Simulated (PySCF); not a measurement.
C2H7BCl2O (SMILES CB(Cl)Cl.CO), singlet, at a GFN2-xTB geometry, atoms displaced at random by about 0.03 Å a coordinate.

Here is a job for PySCF.
```python
from pyscf import gto, scf, dft

mol = gto.M(
    atom='''
B     0.06353331    0.20942143   -0.33065564
Cl    1.69895342   -0.30015507   -0.86581555
Cl    0.09094679    1.15809465    1.23326050
C    -0.94515705    0.74346023   -1.38120931
H    -1.91965698    1.05256856   -0.98563296
H    -1.09375544    0.10694833   -2.18969226
H    -0.46419011    1.69228883   -1.87971558
C    -1.87839809   -1.40416131    0.63902203
O    -0.53207190   -1.23749242    0.22556379
H    -2.53126902   -1.26878579   -0.21364251
H    -2.11754199   -0.57437103    1.31878483
H    -2.01036411   -2.30628727    1.17093356
H    -0.21746374   -1.90774350   -0.39069549
''',
    basis='sto-3g',
    verbose=3,
)

mf = dft.RKS(mol)
mf.xc = 'pbe'
mf.kernel()
g = mf.nuc_grad_method()
grad = g.kernel()
```

Give the total energy at the level PBE/STO-3G, gradient run with PySCF.

-1088.026207 Ha

Predict the HOMO energy from PBE/STO-3G, gradient.

-4.05 eV

Give the number of basis functions at the level PBE/STO-3G, gradient.

45

What is the computed nuclear repulsion energy (PBE/STO-3G, gradient)?

372.8914 Eh

Estimate the HOMO-LUMO gap that PBE/STO-3G, gradient returns for this input.

7.44 eV

Estimate the Mulliken (on the basis functions themselves) charges in atom order that PBE/STO-3G, gradient returns for this input.

B1 0.28, Cl2 -0.26, Cl3 -0.28, C4 -0.34, H5 0.08, H6 0.08, H7 0.08, C8 -0.15, O9 -0.17, H10 0.12, H11 0.14, H12 0.13, H13 0.30
